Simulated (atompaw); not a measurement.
## radium (Ra): PAW (atompaw) pseudisation with PBE, scalar-relativistic reference atom.

atompaw 4.2.0.5 input, output lines left out:

```
Ra 88
GGA-PBE scalarrelativistic loggrid 2001 logderivrange -3 5 201
7 7 6 4 0 0
7 0 0.5
7 1 0
6 2 0
0 0 0
c
c
c
c
c
c
v
c
c
c
c
c
v
c
c
c
v
c
2
3.00 2.55 2.95 2.35
y
0.55
n
y
1.1
n
y
1.5
n
custom polynom gramschmidtortho sinc
3 1 troulliermartins
3.00
3.00
3.00
3.00
3.00
3.00
```

All-electron outer shells of the reference configuration (PBE, scalar-relativistic, ld1.x):

```
shell  level (eV)  outermost node (bohr)  outermost maximum (bohr)
   6p      -25.34                   0.98                      1.84
   7s      -10.13                   1.98                      3.71
   6d       -8.83                   1.22                      2.75
   7p       -6.70                   2.48                      4.82
```

(1) Is a potential produced?

Results:

(1) No. atompaw 4.2.0.5 stopped with "atompaw: The overlap operator has at least one negative eigenvalue!": the overlap operator built from these waves and projectors is not positive definite.

Cost: the atompaw run behind this lasted 13 s of wall time on one thread (processor not recorded).
